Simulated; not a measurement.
# Molecular dynamics of CH6ClNOSi

input.yaml

```yaml
crystal:
  periodic: [false, false, false]
  atoms:
    - { symbol: Si, position_ang: [-0.4074, -0.3768, 1.3325] }
    - { symbol: O, position_ang: [-0.0257, -0.5197, -0.6925] }
    - { symbol: C, position_ang: [-0.2318, 0.548, -1.5627] }
    - { symbol: "N", position_ang: [1.225, -0.644, 1.283] }
    - { symbol: H, position_ang: [1.0712, -0.6805, -0.0515] }
    - { symbol: H, position_ang: [-1.5423, -1.2648, 1.4739] }
    - { symbol: Cl, position_ang: [-1.0692, 1.4947, 1.6818] }
    - { symbol: H, position_ang: [0.2444, 1.4652, -1.202] }
    - { symbol: H, position_ang: [-1.3044, 0.7302, -1.6667] }
    - { symbol: H, position_ang: [0.1793, 0.2961, -2.5441] }
    - { symbol: H, position_ang: [1.8609, -1.0483, 1.9483] }
magnetization:
  spin_polarized: true
basis:
  gaussian: { orbitals: STO-3G }
hamiltonian:
  xc: revpbe
  dispersion: d4
md:
  timestep: 0.5
  n_steps: 150
  ensemble: nve
  temperature: 300.0
  initial_velocities: maxwell_boltzmann
  seed: 564933
```

Command:

```bash
$ dft run input.yaml --threads 1 --pin off --max-ram 2048MiB --backend cpu --events-out ev --progress --plain --runs-dir out
```

It starts from a rough guess of a transition structure, not a stationary point.

Output, in part (step lines, the closing report, with atoms numbered from 0):

```
md step     0: t =     0.00 fs  T =   300.0 K  F+E_penalty+E_count = -24778.31230199 eV  E_kin = 0.349002 eV  conserved = -24777.96329999 eV  (27 SCF iters)
[... lines left out ...]
Total energy: -24779.28969225 eV, -910.6221001843 hartree
Atom 0 at    -0.199442    -0.472343     1.031812 Å, force     0.720101    -1.337544    -0.047546 eV/Å
Atom 1 at    -0.603032    -0.364376    -0.520763 Å, force    -0.318374     1.499835    -6.647169 eV/Å
Atom 2 at    -0.542845     0.822872    -1.594759 Å, force    -0.012215    -2.145926     2.709542 eV/Å
Atom 3 at     1.440113    -0.677974     1.904932 Å, force    -1.351478     0.322775    -1.036030 eV/Å
Atom 4 at     1.649092     0.391867     1.979588 Å, force     0.186969    -0.456996     0.587071 eV/Å
Atom 5 at    -1.100147    -1.631598     1.118327 Å, force     0.362729    -0.217242     1.237309 eV/Å
Atom 6 at    -0.930280     1.372484     1.542158 Å, force    -0.958561     2.530719     1.954078 eV/Å
Atom 7 at    -0.362790     1.840596    -1.199141 Å, force    -0.025836     0.157865     0.599567 eV/Å
Atom 8 at    -1.540386     0.798425    -2.076997 Å, force    -0.180657    -0.043530    -0.048543 eV/Å
Atom 9 at     0.226159     0.628582    -2.351989 Å, force     0.569262    -0.483369    -0.410151 eV/Å
Atom 10 at     0.837961    -0.838272     2.790841 Å, force     1.008060     0.173414     1.101871 eV/Å
Dipole moment:     0.127903    -0.070566    -0.074442 e Å
```

The steps, from the saved trajectory:

```json
{"time (fs)": "0.0", "T (K)": "300", "potential energy less start (eV)": "0.000", "conserved less start (meV/atom)": "0.00"}
{"time (fs)": "2.5", "T (K)": "566", "potential energy less start (eV)": "-0.311", "conserved less start (meV/atom)": "-0.10"}
{"time (fs)": "5.0", "T (K)": "871", "potential energy less start (eV)": "-0.665", "conserved less start (meV/atom)": "-0.09"}
{"time (fs)": "7.5", "T (K)": "1054", "potential energy less start (eV)": "-0.878", "conserved less start (meV/atom)": "-0.09"}
{"time (fs)": "10.0", "T (K)": "1216", "potential energy less start (eV)": "-1.067", "conserved less start (meV/atom)": "-0.21"}
{"time (fs)": "12.5", "T (K)": "1282", "potential energy less start (eV)": "-1.143", "conserved less start (meV/atom)": "-0.07"}
{"time (fs)": "15.0", "T (K)": "1476", "potential energy less start (eV)": "-1.371", "conserved less start (meV/atom)": "-0.28"}
{"time (fs)": "17.5", "T (K)": "1463", "potential energy less start (eV)": "-1.354", "conserved less start (meV/atom)": "-0.07"}
{"time (fs)": "20.0", "T (K)": "1525", "potential energy less start (eV)": "-1.428", "conserved less start (meV/atom)": "-0.24"}
{"time (fs)": "22.5", "T (K)": "1396", "potential energy less start (eV)": "-1.276", "conserved less start (meV/atom)": "-0.13"}
{"time (fs)": "25.0", "T (K)": "1251", "potential energy less start (eV)": "-1.108", "conserved less start (meV/atom)": "-0.17"}
{"time (fs)": "27.5", "T (K)": "1227", "potential energy less start (eV)": "-1.081", "conserved less start (meV/atom)": "-0.17"}
{"time (fs)": "30.0", "T (K)": "1491", "potential energy less start (eV)": "-1.390", "conserved less start (meV/atom)": "-0.39"}
{"time (fs)": "32.5", "T (K)": "1674", "potential energy less start (eV)": "-1.599", "conserved less start (meV/atom)": "-0.05"}
{"time (fs)": "35.0", "T (K)": "1955", "potential energy less start (eV)": "-1.930", "conserved less start (meV/atom)": "-0.42"}
{"time (fs)": "37.5", "T (K)": "1556", "potential energy less start (eV)": "-1.461", "conserved less start (meV/atom)": "0.03"}
{"time (fs)": "40.0", "T (K)": "1263", "potential energy less start (eV)": "-1.125", "conserved less start (meV/atom)": "-0.34"}
{"time (fs)": "42.5", "T (K)": "876", "potential energy less start (eV)": "-0.669", "conserved less start (meV/atom)": "0.09"}
{"time (fs)": "45.0", "T (K)": "1086", "potential energy less start (eV)": "-0.919", "conserved less start (meV/atom)": "-0.44"}
{"time (fs)": "47.5", "T (K)": "1164", "potential energy less start (eV)": "-1.005", "conserved less start (meV/atom)": "-0.03"}
{"time (fs)": "50.0", "T (K)": "1466", "potential energy less start (eV)": "-1.359", "conserved less start (meV/atom)": "-0.19"}
{"time (fs)": "52.5", "T (K)": "1552", "potential energy less start (eV)": "-1.456", "conserved less start (meV/atom)": "-0.01"}
{"time (fs)": "55.0", "T (K)": "1723", "potential energy less start (eV)": "-1.661", "conserved less start (meV/atom)": "-0.46"}
{"time (fs)": "57.5", "T (K)": "1562", "potential energy less start (eV)": "-1.473", "conserved less start (meV/atom)": "-0.42"}
{"time (fs)": "60.0", "T (K)": "1354", "potential energy less start (eV)": "-1.226", "conserved less start (meV/atom)": "0.01"}
{"time (fs)": "62.5", "T (K)": "1520", "potential energy less start (eV)": "-1.419", "conserved less start (meV/atom)": "-0.02"}
{"time (fs)": "65.0", "T (K)": "1810", "potential energy less start (eV)": "-1.762", "conserved less start (meV/atom)": "-0.50"}
{"time (fs)": "67.5", "T (K)": "1474", "potential energy less start (eV)": "-1.368", "conserved less start (meV/atom)": "-0.26"}
{"time (fs)": "70.0", "T (K)": "1047", "potential energy less start (eV)": "-0.869", "conserved less start (meV/atom)": "-0.06"}
{"time (fs)": "72.5", "T (K)": "780", "potential energy less start (eV)": "-0.557", "conserved less start (meV/atom)": "0.13"}
{"time (fs)": "75.0", "T (K)": "1136", "potential energy less start (eV)": "-0.977", "conserved less start (meV/atom)": "-0.41"}
```

The run went to its last step. The conserved energy stayed within 0.66 meV per atom of its start (net change -0.41 meV per atom), so the integration is sound. The system heated up, since it started high on the potential surface and ran downhill. A run of 0.075 ps of so small a system gives no equilibrium averages. The orbitals stay closed-shell, which can raise the energy where a bond breaks towards radicals; this wasn't checked here. Limits of this set-up: minimal basis.

The step under study would form O2–H5 and break Si1–O2, N4–H5. These pairs go: O2–H5 1.28 → 3.45 Å, Si1–O2 2.07 → 1.61 Å, N4–H5 1.34 → 1.09 Å. In the last frame they stand as before the step (other bonds may differ from the relaxed reactants and products). It ends as one piece, CH6ClNOSi. Pairs count as bonded within 1.25 times the sum of covalent radii (0.12 Å more for H–H).

Last frame:

```xyz
11
Properties=species:S:1:pos:R:3
Si -0.199 -0.472 1.032
O -0.603 -0.364 -0.521
C -0.543 0.823 -1.595
N 1.440 -0.678 1.905
H 1.649 0.392 1.980
H -1.100 -1.632 1.118
Cl -0.930 1.373 1.542
H -0.363 1.841 -1.199
H -1.540 0.798 -2.077
H 0.226 0.629 -2.352
H 0.838 -0.838 2.791
```

The run took 18 min on 1 thread of Intel(R) Xeon(R) Processor @ 2.50GHz (Skylake/Cascade Lake) (shared host), peak memory 0.13 GiB.
